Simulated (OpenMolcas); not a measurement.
## Pa4+ in octahedral coordination: ligands and hosts compared

* Program: OpenMolcas 26.06
* Method: CASSCF
* Active space: 1 electron in 7 orbitals (5f)
* Spin-orbit coupling: state interaction with AMFI integrals over the reference wave functions

Distances were set from a Shannon-type radius of the metal (high-spin where two are listed) plus a fixed donor radius (Br 1.91, Cl 1.76, H2O 1.36, O 1.38, F 1.31 Å), in hosts weighted 0.65 to 0.35 with the host's distance in the model lattice. Anionic complexes are neutralised by point charges, and hosts are embedded clusters. Ligand basis ANO-RCC-VDZP. States (labels of the rotation group of each site). Energies in cm-1 above the lowest state or level, χT in cm3 K/mol.

| Ligand or host | R (Å) | Metal basis | Outer charge (e at Å behind ligand) | Ground state | First state of that spin | First gap with spin-orbit (degeneracies) | Width of lowest J | χT at 300 K |
| --- | --- | --- | --- | --- | --- | --- | --- | --- |
| Br | 2.81 | ANO-RCC-VDZP | 0.33 at 2.8 | 2A2 | 2T2 891.8 | 1460 (2, 4) | 1460 | 0.319 |
| Cs2NaYBr6 | 2.794 | ANO-RCC-VDZP |  | 2A2 | 2T2 972.2 | 1597 (2, 4) | 1597 | 0.300 |
| Cl | 2.66 | ANO-RCC-VDZP | 0.33 at 2.4 | 2A2 | 2T2 1104 | 1739 (2, 4) | 1739 | 0.285 |
| Cs2NaYCl6 | 2.646 | ANO-RCC-VDZP |  | 2A2 | 2T2 1237 | 1942 (2, 4) | 1942 | 0.264 |
| Cs2ZrCl6 | 2.585 | ANO-RCC-VDZP |  | 2A2 | 2T2 1517 | 2309 (2, 4) | 2309 | 0.230 |
| H2O | 2.26 | ANO-RCC-VDZP |  | 2A2 | 2T2 1621 | 2872 (2, 4) | 2872 | 0.206 |
| O | 2.28 | ANO-RCC-VDZP | 1.3 at 2.6 | 2A2 | 2T2 2784 | 3067 (2, 4) | 3067 | 0.164 |
| F | 2.21 | ANO-RCC-VDZP | 0.33 at 2.6 | 2A2 | 2T2 2533 | 3379 (2, 4) | 3379 | 0.165 |
| Cs2NaYF6 | 2.199 | ANO-RCC-VDZP |  | 2A2 | 2T2 2749 | 3693 (2, 4) | 3693 | 0.150 |

The rows also differ in their outer charges, so part of each step comes from that.

The width of the lowest J multiplet rises in the order Br < Cs2NaYBr6 < Cl < Cs2NaYCl6 < Cs2ZrCl6 < H2O < O < F < Cs2NaYF6, by a factor of 2.53 from first to last.

The oxide ions are held by bare point charges, a crude embedding (holds for O). No measured value stands beside these numbers; the geometry was imposed, not optimised, and the real ion may take another.

Run times: 9 timed runs behind this (inputs of 7 to 19 atoms) took 18 to 74 s of wall time each (median 24 s), on one thread of various Arm Neoverse and Intel Xeon processors. Launch command: `OMP_NUM_THREADS=1 MOLCAS_MEM=2457 MOLCAS_PROJECT=a pymolcas a.inp > a.log`. The machines were shared with other jobs.
